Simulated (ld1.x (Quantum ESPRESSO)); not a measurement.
**PBE PAW dataset for Ta (Z = 73), scalar-relativistic all-electron reference.**

* Element: tantalum (Ta)
* Generator: ld1.x (Quantum ESPRESSO) 7.5
* Type: PAW
* Functional: PBE
* Relativity: scalar-relativistic
* Frozen core: [Xe] 4f14
* Valence charge: 5
* Reference configuration: 5d2 6s0 6p0 (charge +3)
* Partial waves: 6s (bound, empty): rcut 1.75, rcutus 2.45 bohr; 6s channel at -1.45 Ry: rcut 1.75, rcutus 2.45 bohr; 6p (bound, empty): rcut 2.45, rcutus 3.10 bohr; 6p channel at -1.05 Ry: rcut 2.45, rcutus 3.10 bohr; 5d (bound): rcut 2.35, rcutus 2.65 bohr; 5d channel at -1.8 Ry: rcut 2.35, rcutus 2.65 bohr
* Local potential: all-electron potential smoothed inside 2.85 bohr (lloc = -1)
* Core correction: a·sin(br)/r model core, default radius (ld1.x builds one for every PAW set, though the input has nlcc=.false.)
* Augmentation charge: PSQ, radius 1.25 bohr

All-electron outer shells of the reference configuration (PBE, scalar-relativistic, ld1.x):

```
shell  level (eV)  outermost node (bohr)  outermost maximum (bohr)
   4f      -52.86                      –                      0.44
   5d      -29.13                   0.65                      1.51
   6s      -27.18                   1.30                      2.45
   6p      -20.10                   1.53                      2.96
```

(1) Is a potential produced?

Results:

(1) No. ld1.x (Quantum ESPRESSO) 7.5 stopped with "new_paw_hamiltonian: negative rho": the spherical valence density built from the smooth waves and the augmentation charge turned negative at some radius.

The calculation behind this lasted 0.22 s of wall time on one thread (processor not recorded).
